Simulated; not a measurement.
(Me2Ga-mu-SMe)2 (C6H18Ga2S2), relaxed as a singlet with RKS PBE-D4/def2-SVP, starting from the GFN2-xTB geometry. Force threshold 0.03 eV/Å.

Start:

```xyz
28

Ga   -0.320    0.113   -1.645
C    -2.089    0.999   -2.131
C     1.149   -0.660   -2.825
S     0.709    1.639   -0.016
C     2.483    1.366   -0.370
Ga    0.317   -0.129    1.647
C    -1.114    0.665    2.859
C     2.085   -1.053    2.063
S    -0.749   -1.637    0.026
C    -2.509   -1.315    0.406
H    -1.922    1.662   -2.984
H    -2.856    0.277   -2.425
H    -2.484    1.611   -1.315
H     1.810   -1.335   -2.273
H     0.681   -1.243   -3.623
H     1.761    0.112   -3.301
H     3.049    1.757    0.472
H     2.689    0.306   -0.507
H     2.726    1.920   -1.273
H    -1.703   -0.095    3.380
H    -0.622    1.275    3.621
H    -1.799    1.318    2.310
H     2.865   -0.362    2.394
H     1.918   -1.768    2.872
H     2.461   -1.615    1.203
H    -2.732   -1.791    1.358
H    -2.702   -0.245    0.460
H    -3.102   -1.768   -0.385
```

Q: Estimate the energy that the relaxation releases and the steps that it takes.

A: 4.9 kcal/mol, in 5 steps; 29 s on 4 threads of Arm Neoverse V1 on a shared host. No frequencies were taken in this run, so the end may be a saddle point.

Q: Does the start keep its bonding?

A: By distances, no bond broke or formed. The bond that changes most is Ga1–C3, from 2.04 to 1.98 Å (atoms count from 1).

Q: Predict the relaxed structure.

A: 
```
atom    x (Å)    y (Å)    z (Å)
 Ga1  -0.3152   0.1085  -1.6189
  C2  -2.0226   0.9746  -2.1376
  C3   1.0852  -0.6494  -2.8015
  S4   0.7694   1.6015  -0.0332
  C5   2.5547   1.3718  -0.3958
 Ga6   0.3129  -0.1246   1.6196
  C7  -1.0545   0.6198   2.8483
  C8   2.0301  -1.0055   2.0771
  S9  -0.8122  -1.5957   0.0435
 C10  -2.5892  -1.3126   0.4093
 H11  -1.8296   1.7468  -2.9105
 H12  -2.7353   0.2369  -2.5613
 H13  -2.5089   1.4730  -1.2752
 H14   1.8356  -1.2304  -2.2292
 H15   0.6194  -1.3328  -3.5408
 H16   1.6154   0.1491  -3.3605
 H17   3.1409   1.7919   0.4430
 H18   2.8134   0.3053  -0.5256
 H19   2.7994   1.9240  -1.3226
 H20  -1.5608  -0.1830   3.4222
 H21  -0.5703   1.3055   3.5732
 H22  -1.8266   1.1964   2.3012
 H23   2.7523  -0.2831   2.5096
 H24   1.8516  -1.8021   2.8279
 H25   2.4980  -1.4760   1.1894
 H26  -2.8424  -1.8346   1.3511
 H27  -2.8205  -0.2368   0.5131
 H28  -3.1903  -1.7386  -0.4159
```
Bond lengths (bridged metal pairs left out): 4 × C–Ga 1.98 Å; 4 × Ga–S 2.43 Å; 2 × C–S 1.84 Å; 18 × C–H 1.11 Å.
